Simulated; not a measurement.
A set of 12 reactions (redistribution), with CCSD(T)/CBS values in kJ/mol:

| reaction | ΔE |
| --- | --- |
| `[CH3][In]([NH2])[O][SiH3]` + `[F][GeH2][Br]` → `[CH3][In]([NH2])[Br]` + `[F][GeH2][O][SiH3]` | -60.9 |
| `N[Si](N)(Cl)Cl` + `N[SiH2]O[SiH3]` → `N[SiH2]O[Si](N)(Cl)Cl` + `N[SiH3]` | 2.1 |
| `[NH2][SbH2]` + `[SiH3][O][InH2]` → `[SiH3][O][SbH2]` + `[NH2][InH2]` | 10.5 |
| `C[Te][GeH3]` + `B[SiH](O)[SiH3]` → `O[SiH]([SiH3])[GeH3]` + `B[Te]C` | -58.2 |
| `C[Si](Cl)(Cl)I` + `B[SiH2]Cl` → `Cl[Si](Cl)(Cl)I` + `B[SiH2]C` | 26.6 |
| `S=C[SiH2][SnH3]` + `Cl[SiH2][SeH]` → `S=C[SiH2][SeH]` + `Cl[SiH2][SnH3]` | 3.5 |
| `NB(Cl)OC=S` + `O[SiH2]O` → `NB(O)Cl` + `O[SiH2]OC=S` | -5.7 |
| `NC([TeH])[SiH2]F` + `FC[SiH2]F` → `F[SiH2]C[SiH2]F` + `NC(F)[TeH]` | -53.4 |
| `[AlH2][NH][SiH2]Cl` + `C=C[SiH2][GeH3]` → `[AlH2][NH][SiH2][GeH3]` + `C=C[SiH2]Cl` | 15.7 |
| `C[S][Ge][Cl]` + `N[Si]N` → `C[S][Ge][NH2]` + `N[Si]Cl` | 13.9 |
| `NC[SiH2]S[SiH3]` + `C[O][GaH][OH]` → `CO[SiH2]S[SiH3]` + `N[CH2][GaH][OH]` | -20.8 |
| `[F][Ge][N]([SiH3])[SiH3]` + `[Br][InH2]` → `[F][Ge][Br]` + `[SiH3][N]([SiH3])[InH2]` | 59.0 |

Computed with an electronic-structure code on PBE0-D4/def2-TZVP structures; ΔE is electronic, products minus reactants. CCSD(T)/CBS is the MP2 limit (def2-TZVPP, def2-QZVPP) plus CCSD(T) − MP2 in def2-TZVPP, frozen cores. This one scheme is used for every species. Functionals use def2-TZVPP. B3LYP here is the variant with VWN-RPA as its local correlation; programs differ in this. def2 core potentials past Kr. For Br, Ga, Ge, I, In, Sb, Se, Sn, Te outer-core shells are correlated without core-valence functions, which leaves a few kJ/mol of doubt a bond. Scalar relativity is left out up to krypton. One conformer a species, not always the lowest.

Problem. Give the mean, mean absolute and largest difference (level minus CCSD(T)/CBS, kJ/mol) for: PBE-D4, PBE0-D4, B3LYP-D4, PBE, r2SCAN, PBE0, HF/def2-TZVPP, MP2/def2-TZVPP, SCS-MP2/def2-TZVPP, CCSD(T)/def2-TZVPP, HF/def2-QZVPP, MP2/def2-QZVPP, MP2/CBS(def2), CCSD/CBS(def2). (Estimate.)

Solution. Computed: 
```csv
level,mean,mean absolute,largest
PBE-D4,0.4,3.3,7.1
PBE0-D4,0.5,1.6,3.8
B3LYP-D4,0.7,2.1,7.6
PBE,0.3,2.8,-6.8
r2SCAN,0.3,1.8,-5.3
PBE0,0.4,1.8,-3.5
HF/def2-TZVPP,1.7,9.1,25.1
MP2/def2-TZVPP,0.2,1.9,4.7
SCS-MP2/def2-TZVPP,0.6,1.9,4.4
CCSD(T)/def2-TZVPP,0.2,1.7,4.5
HF/def2-QZVPP,1.5,9.0,25.6
MP2/def2-QZVPP,0.0,0.9,-2.1
MP2/CBS(def2),0.0,0.6,-1.8
CCSD/CBS(def2),0.1,1.6,5.0
```

The largest T1 diagnostic in the set is 0.016, for `[NH2][InH2]` (customary mark 0.02).

CCSD(T)/CBS is a level of theory with its own doubt, and the functionals carry their triple-zeta basis error, so these figures describe this set and don't rank the functionals.

Wall times of runs on species here (3 to 14 atoms): PBE-D4/def2-TZVPP single point (48 runs), 0.65 to 16 s each on 2 to 8 threads, plus one NVIDIA H100 GPU for 3 of the runs; B3LYP-D4/def2-TZVPP single point (48 runs), 0.85 to 14 s each on 2 to 8 threads, plus one NVIDIA H100 GPU for 3 of the runs; CCSD(T)/def2-QZVPP single point (5 runs), 20 s to 6.5 min each on 2 to 4 threads, plus one NVIDIA H100 GPU for 2 of the runs; PBE0-D4/def2-TZVP vibrational analysis (39 runs), 12 s to 4.5 min each on 2 to 8 threads, plus one NVIDIA H100 GPU for 2 of the runs. They ran on various AMD EPYC, Arm Neoverse and Intel Xeon processors (where recorded). Some hosts and some GPUs were shared with other jobs. The program was a development build.
